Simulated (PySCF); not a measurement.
Correlation energy of U(2+) (uranium, charge +2)

[Rn] 5f4, one real determinant. Computed with PySCF 2.14 in ANO-RCC-VTZP, with scalar relativity by spin-free X2C-1e. Frozen: [Kr] 4d10 4f14; 30 electrons correlated.

| level | correlation energy (mhartree) |
| --- | --- |
| CCSD | -856.23 |
| (T) | -27.24 |
| CCSD(T) | -883.47 |

Diagnostics: T1 = 0.0074, D1 = 0.0282, largest double amplitude 0.038.

Is a single reference adequate?

Yes, within this model without spin-orbit coupling: T1 lies below 0.03 and no double amplitude reaches 0.07.

The reference is one real determinant that mixes LS terms of this configuration.

Timing: the PySCF run behind this took 7.8 min on one thread of Arm Neoverse V2. The host was shared with other jobs. Work shared with other runs, such as the integrals, isn't counted.
